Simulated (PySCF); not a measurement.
**Core levels of `[BH](NC)[SnH3]`, CH₈BNSn**

Geometry (Å), atoms numbered from 1 in this order:
```xyz
12

C    -2.053    0.402   -0.600
N    -0.626    0.477   -0.814
B     0.340    0.827    0.117
Sn    2.510    0.872   -0.483
H    -2.601    1.060   -1.296
H    -2.432   -0.625   -0.739
H    -2.285    0.717    0.425
H    -0.347    0.242   -1.761
H    -0.021    1.109    1.239
H     2.698    0.452   -2.148
H     3.228    2.423   -0.290
H     3.487   -0.226    0.408
```

[PySCF 2.14.0: core levels; PBE0/pcJ-1 (dyall-v2z on Sn), no solvent, finite nuclei, PBE0-D3(BJ)/def2-SVP geometry]

Spinor energies are not binding energies: they lack relaxation and carry the functional's self-interaction error, while the splittings of deep shells compare well with spectra.

Task: List the spinor energies −ε of Sn4 between 25 eV and 9 keV with their spin–orbit splittings (2c X2C, spin–orbit coupling included (SNSO)).

Result: 
| shell | −ε (eV) | splitting (eV) |
| --- | --- | --- |
| 2s | 4408.9 |  |
| 2p1/2 | 4114.9 | 230.22 |
| 2p3/2 | 3884.7 |  |
| 3s | 860.4 |  |
| 3p1/2 | 740.8 | 42.51 |
| 3p3/2 | 698.3 |  |
| 3d3/2 | 487.6 | 8.64 |
| 3d5/2 | 478.9 |  |
| 4s | 139.71 |  |
| 4p1/2 | 99.42 | 7.67 |
| 4p3/2 | 91.74 |  |
| 4d3/2 | 28.38 | 1.07 |
| 4d5/2 | 27.31 |  |

Task: What binding energies does ΔSCF with one localised hole give?

Result: 
```json
{"atom": "Sn4", "line": "3d5/2", "binding energy (eV)": "489.53", "−ε less binding energy (eV)": "-10.60", "partner line (eV)": "3d3/2 498.17"}
```

−ε falls short of the binding energy where the functional's self-interaction lifts the orbital by more than relaxation lowers the ion. The partner line adds the orbital splitting. Absolute values are off by a few eV, shifts between compounds are better.

The PySCF run behind this (12 atoms in its input) took 1.8 min on one thread of Arm Neoverse V1, with a peak memory of 1.4 GiB. The host was shared with other jobs.
